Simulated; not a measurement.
Harmonic frequencies (cm⁻¹) at PBE0-D4/def2-TZVP from the program: 50, 51, 91, 105, 114, 129, 156, 167, 277, 488, 491, 500, 535, 578, 679, 689, 719, 734, 1144, 1192, 1193, 1449, 1453, 1455, 1458, 1642, 1672, 3058, 3059, 3147, 3148, 3155, 3155, 3453, 3590, 3637.

Each molecule was computed in one conformer, which needn't be the lowest.

Task: Which molecule is it?
A. `C[B-](C)([OH2+])Cl`
B. `C[OH+][B-](C)(Cl)Cl`
C. `[CH3][In-]([CH3])([NH3+])[F]`
D. `C[B-](Cl)(Cl)[NH2+][SiH3]`

Result: C.

Wall-clock times of runs on species here: PBE0-D4/def2-TZVP vibrational analysis (4 runs), 2.5 to 8 min each. They ran on 4 to 8 threads of various AMD EPYC and Arm Neoverse processors. Shared hosts; development build.
